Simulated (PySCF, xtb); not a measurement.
2-(4-methylthiophen-2-yl)furan (C9H8OS), SMILES s1cc(C)cc1-c1ccco1.

GFN2-xTB (xtb) at its own geometry gives an orbital gap of 2.91 eV and a dipole moment of 1.56 D.

Geometry: PBE-D3(BJ)/def2-SVP. One conformer was computed; it need not be the lowest.

Problem. What does M06-2X/def2-SVP run with PySCF give? (An estimate is asked for; the answer gives what the named calculation found.)

Solution. gap 6.42 eV (levels -6.70 and -0.28 eV), dipole 1.19 D.
